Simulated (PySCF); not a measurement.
Job file and geometry (Å, from GFN2-xTB) of an NMR shielding run on SMILES CC#CC[BH-]1[Cl+][GaH2-][Cl+]1, C$_{4}$H$_{8}$BCl$_{2}$Ga, PySCF, GIAO PBE0/pcSseg-1 NMR shielding, non-relativistic, gas phase; density fitting, a coarse starting grid and PySCF grid level 2 are the driver's defaults:

```
$ OMP_NUM_THREADS=1 python probes_run.py task.json out

{"job": {"kind": "nmr", "xc": "PBE0", "basis": "pcSseg-1"}, "charge": 0, "multiplicity": 1}
C     -3.503559    -0.516904    -0.204788
C     -2.148234    -0.099900    -0.498760
C     -1.030939     0.248785    -0.754646
C      0.337395     0.652935    -1.033536
B      1.025846     1.347539     0.248971
Cl     1.130624     0.059002     1.646661
Ga     3.305950    -0.224809     1.124245
Cl     2.875603     1.623050    -0.115399
H     -3.656048    -0.554459     0.873721
H     -4.214538     0.186786    -0.637091
H     -3.689449    -1.506403    -0.622124
H      0.899015    -0.239728    -1.345083
H      0.324001     1.337306    -1.887427
H      0.549949     2.339797     0.663392
H      4.245945     0.083508     2.318432
H      3.540840    -1.460077     0.212022
```

Q: Write the output of this run.

A: 
```
coarse grid: 65728 points
cycle   1  E = -3026.2010196671  dE =  4.643e-01  |g| = 1.031e+00  |ddm| = 4.252e+00
cycle   2  E = -3026.1615567101  dE =  3.946e-02  |g| = 1.178e+00  |ddm| = 1.489e+00
cycle   3  E = -3026.3091370178  dE = -1.476e-01  |g| = 8.445e-02  |ddm| = 8.091e-01
cycle   4  E = -3026.3097566489  dE = -6.196e-04  |g| = 3.309e-02  |ddm| = 8.603e-02
cycle   5  E = -3026.3099798238  dE = -2.232e-04  |g| = 1.542e-02  |ddm| = 4.286e-02
cycle   6  E = -3026.3100348295  dE = -5.501e-05  |g| = 3.704e-03  |ddm| = 1.404e-02
cycle   7  E = -3026.3100382702  dE = -3.441e-06  |g| = 5.204e-04  |ddm| = 4.211e-03
final grid: 135800 points
cycle   8  E = -3026.3099502741  dE = -4.438e-08  |g| = 5.764e-04  |ddm| = 3.334e-03
cycle   9  E = -3026.3099501686  dE =  1.054e-07  |g| = 8.819e-04  |ddm| = 1.345e-03
cycle  10  E = -3026.3099503357  dE = -1.671e-07  |g| = 2.123e-04  |ddm| = 8.157e-04
cycle  11  E = -3026.3099503466  dE = -1.086e-08  |g| = 1.599e-05  |ddm| = 1.760e-04
cycle  12  E = -3026.3099503466  dE = -4.275e-11  |g| = 4.892e-06  |ddm| = 1.619e-05
converged SCF energy = -3026.3099503466

GIAO shielding tensors (ppm)
atom      isotropic    diamagn.    paramagn.     s11        s22        s33       span
  0 C      182.080     253.574     -71.494    174.587    174.752    196.902     22.316
  1 C      105.090     268.602    -163.512     19.509     23.001    272.760    253.251
  2 C      103.971     260.723    -156.751     17.480     19.962    274.472    256.991
  3 C      166.682     254.780     -88.098    153.008    166.053    180.984     27.977
  4 B       95.715     187.715     -92.000     84.613     98.648    103.884     19.271
  5 Cl     914.950    1150.096    -235.145    737.292    953.482   1054.078    316.786
  6 Ga    1420.317    2636.956   -1216.639   1234.471   1327.875   1698.605    464.135
  7 Cl     915.460    1148.510    -233.050    744.182    948.539   1053.659    309.476
  8 H       29.788      30.920      -1.133     24.184     28.831     36.348     12.164
  9 H       29.772      26.923       2.849     24.413     27.825     37.079     12.666
 10 H       29.756      28.924       0.832     24.422     27.987     36.859     12.437
 11 H       29.507      31.321      -1.814     25.135     30.136     33.250      8.115
 12 H       29.601      28.730       0.871     23.342     29.882     35.578     12.237
 13 H       27.592      28.922      -1.329     24.894     27.125     30.758      5.865
 14 H       26.313      27.493      -1.180     20.220     20.625     38.093     17.873
 15 H       26.144      27.783      -1.639     19.956     21.457     37.019     17.064
```

Relativistic effects, spin–orbit coupling among them, are left out; they matter for Ga and for the light atoms bonded to it.

Size and cost of the density-fitted run: 214 basis functions, 97 s wall time on 1 thread of an Arm Neoverse N1, shared host; peak memory 1.1 GiB.
